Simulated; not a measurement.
Geometry (Å), basis def2-TZVPD:
```xyz
2

I      0.00000     0.00000    -1.66521
I      0.00000     0.00000     1.66521
```

Output of a run of the program:

```
WARN dft: RAYON_NUM_THREADS=1 ignored (pool sized by the plan → 1); use --threads N
Functional definition: wB97X
integrals: 0.06 GiB planned
886 factors; their error is unknown
integrals: 0.09 GiB planned
226 factors; integrals over basis functions are off by at most 4.7e-4 eV
mean field: 0.77 GiB planned
mean field evaluation 1: about -16207.0561 eV, gradient 9.6e0 eV
mean field evaluation 2: about -16207.2426 eV, gradient 8.2e0 eV
mean field evaluation 4: about -16207.4053 eV, gradient 3.8e-1 eV
mean field evaluation 8: about -16207.7240 eV, gradient 7.1e-3 eV
mean field evaluation 16: about -16207.7240 eV, gradient 5.6e-5 eV
mean field -16207.72400732 eV, -595.6228712792 hartree, gradient 2.1e-5 eV, S^2 0.758319; 1 other end points of the search recorded, 0 dependent functions left out
reference -16207.72396443 eV, -595.6228697031 hartree; 26, 25 occupied and 92, 93 virtual orbitals, 886 factors
Total energy: -16207.72396443 eV, -595.6228697031 hartree
```

Question: Write an input that produces this run.

Answer: Several could match; the one computed here: 
Input:
```yaml
crystal:
  periodic: [false, false, false]
  atoms:
    - {symbol: I, position_ang: [-0.00000000, -0.00000000, -1.66521061]}
    - {symbol: I, position_ang: [0.00000000, 0.00000000, 1.66521061]}
basis:
  gaussian:
    orbitals: def2-TZVPD
hamiltonian:
  xc: {name: wB97X}
total_charge: -1
magnetization: {spin_polarized: true, initial_magnetization: 1}
```
